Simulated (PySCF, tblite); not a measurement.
Isomers of [C7H15P2]+ (charge +1), one GFN2-xTB conformer each. Single-point energies are computed at PBE0/pcSseg-1 (PySCF, gas phase, no added dispersion term), electronic only.

Question: Rank them by PBE0/pcSseg-1 energy, lowest first (kcal/mol).
A. `[CH3:1][CH2:2][P@+:3]1([PH2:4])[CH2:5][CH:6]=[C:7]([CH3:8])[CH2:9]1` (charge +1) with C1–C2–P3–P4 -43°, C2–P3–P4–H -164° and -71°, C2–P3–C5–C6 -99°, P3–C5–C6–C7 -10°, C6–C7–C9–P3 10°, C2–P3–C9–C7 99°
B. `[CH3:1][CH2:2][P@+:3]1([CH2:4][CH2:5][PH2:6])[CH:7]=[C:8]1[CH3:9]` (charge +1) with C1–C2–P3–C4 -178°, C2–P3–C4–C5 68°, P3–C4–C5–P6 29°, C4–C5–P6–H 79° and 175°
C. `[CH2:1]=[CH:2][P:3]([CH3:4])[CH2:5][PH2+:6][CH:7]1[CH2:8][CH2:9]1` (charge +1) with C1–C2–P3–C4 -141°, C2–P3–C5–P6 -62°, P3–C5–P6–C7 -153°, C5–P6–C7–C8 -95°
D. `[CH2:1]1[CH2:2][PH+:3]([CH:4]2[CH2:5][CH2:6]2)[CH2:7][CH2:8][PH:9]1` (charge +1) with C2–P3–C4–C5 -151°, P9–C1–C2–P3 65°, C1–C2–P3–C4 -176°, P3–C4–C5–C6 107°, C2–P3–C7–C8 49°

Answer: A (0.0), D (16.2), C (44.8), B (49.5).

As drawn, the highest has a three-membered ring, which the lowest lacks. Neighbours under 5.0 kcal/mol apart (C=CP(C)C[PH2+]C1CC1 and CC[P@+]1(CCP)C=C1C) can change places with a better method, another conformer or zero-point energy. GFN2-xTB itself gives, in the same order: 0.0, 18.0, 52.2, 56.6. Both levels put the same isomer lowest; measured from each level's own lowest isomer, the values differ by up to 7.4 kcal/mol (C=CP(C)C[PH2+]C1CC1: 52.2 against 44.8).

Q: Which frontier levels and rotational constants go with these structures?

A: 
| SMILES | HOMO (eV, PBE0/pcSseg-1) | LUMO (eV) | A, B, C (MHz) |
| --- | --- | --- | --- |
| CC[P@+]1(P)CC=C(C)C1 | -11.17 | -4.75 | 1704, 771.7, 694.1 |
| C1C[PH+](C2CC2)CCP1 | -10.85 | -3.83 | 2788, 660.6, 571.9 |
| C=CP(C)C[PH2+]C1CC1 | -10.89 | -4.36 | 2335, 552.3, 484.6 |
| CC[P@+]1(CCP)C=C1C | -11.35 | -5.26 | 1368, 911.6, 795.3 |

Q: What happens when harmonic zero-point energies from GFN2-xTB frequencies are added?

A: 
```
              SMILES  ZPE (kcal/mol)  electronic (kcal/mol)  with ZPE (kcal/mol)
CC[P@+]1(P)CC=C(C)C1           123.4                    0.0                  0.0
 C1C[PH+](C2CC2)CCP1           125.1                   16.2                 17.9
 C=CP(C)C[PH2+]C1CC1           122.0                   44.8                 43.4
  CC[P@+]1(CCP)C=C1C           121.8                   49.5                 48.0
```

The zero-point energies span 3.3 kcal/mol. The order is unchanged.

Wall times with 24 atoms in the input, where recorded: PBE0/pcSseg-1 NMR shielding in PySCF (4 runs), 44 s to 3.8 min each. They ran on one thread of Arm Neoverse V1 (where recorded). The times give a sense of scale. Some hosts were shared with other jobs.
